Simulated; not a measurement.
Reactions of `C[SiH](F)[O][AlH2]`.

Isolated molecules relaxed with PBE0-D4/def2-TZVP; ΔE leaves out vibrations. CBS: MP2 limit from def2 TZ/QZ plus the TZ coupled-cluster correction, frozen cores. This one scheme is used for every species. DFT in def2-TZVPP. Elements past krypton have def2 core potentials. For Sn outer-core shells are correlated without core-valence functions, which leaves a few kJ/mol of doubt a bond. Each species was taken in one conformer, which may not be the lowest. Close contacts that the SMILES don't draw, and that count in the energies: H···Al 1.82 Å in `[AlH2][SiH2][O][AlH][SiH3]`.

| reaction | CCSD(T)/CBS(def2) (eV) |
| --- | --- |
| `C[SiH](F)[O][AlH2]` + `O=C(O[SiH3])[SiH2]F` → `C[Si](F)(F)[O][AlH2]` + `O=C([SiH3])O[SiH3]` | -0.39 |
| `C[SiH](F)[O][AlH2]` + `B[C](=C)[SnH3]` → `C=[C]([AlH2])[SnH3]` + `BO[SiH](C)F` | 0.42 |
| `C[SiH](F)[O][AlH2]` + `O[SiH2][SiH2]Cl` → `C[SiH](F)[SiH2]Cl` + `O[SiH2][O][AlH2]` | 0.09 |
| `C[SiH](F)[O][AlH2]` + H₂S → `[AlH2][SH]` + `C[SiH](O)F` | ? |
| `C[SiH](F)[O][AlH2]` + `B[SiH2]C=N` → `B[SiH2][SiH](C)F` + `N=C[O][AlH2]` | 1.57 |
| `C[SiH](F)[O][AlH2]` + `NC[SiH2][AlH2]` → `C[SiH](F)CN` + `[AlH2][O][SiH2][AlH2]` | 0.35 |
| `C[SiH](F)[O][AlH2]` + `[SiH3][O][AlH][SiH3]` → `[AlH2][SiH2][O][AlH][SiH3]` + `C[SiH](O)F` | ? |
| `C[SiH](F)[O][AlH2]` + `[CH3][SnH2][C]#N` → `C[SiH](F)C#N` + `[CH3][SnH2][O][AlH2]` | 0.98 |
| `C[SiH](F)[O][AlH2]` + `C[Si](F)(F)N=C=O` → `C[SiH](F)N=C=O` + `C[Si](F)(F)[O][AlH2]` | -0.08 |
| `C[SiH](F)[O][AlH2]` + `CC` → `CC[SiH](C)F` + `[OH][AlH2]` | ? |

**Question.** Fill in the missing values. (An estimate is asked.)

**Answer.** The program gave: `C[SiH](F)[O][AlH2]` + H₂S → `[AlH2][SH]` + `C[SiH](O)F`: +0.47 eV; `C[SiH](F)[O][AlH2]` + `[SiH3][O][AlH][SiH3]` → `[AlH2][SiH2][O][AlH][SiH3]` + `C[SiH](O)F`: +1.30 eV; `C[SiH](F)[O][AlH2]` + `CC` → `CC[SiH](C)F` + `[OH][AlH2]`: +1.47 eV.

Largest T1 diagnostic: 0.016, for `O=C([SiH3])O[SiH3]`.

Wall times of runs on species here (3 to 14 atoms): PBE0-D4/def2-TZVPP single point (29 runs), 0.25 to 7 s each; PBE0-D4/def2-TZVP relaxation (29 runs), 0.6 s to 1.9 min each; CCSD(T)/def2-TZVPP single point (29 runs), 0.3 s to 15 min each; PBE0-D4/def2-TZVP vibrational analysis (18 runs), 2.9 s to 5 min each. They ran on 2 to 4 threads of various AMD EPYC, Arm Neoverse and Intel Xeon processors (where recorded). Some hosts were shared, and the program was a development build.
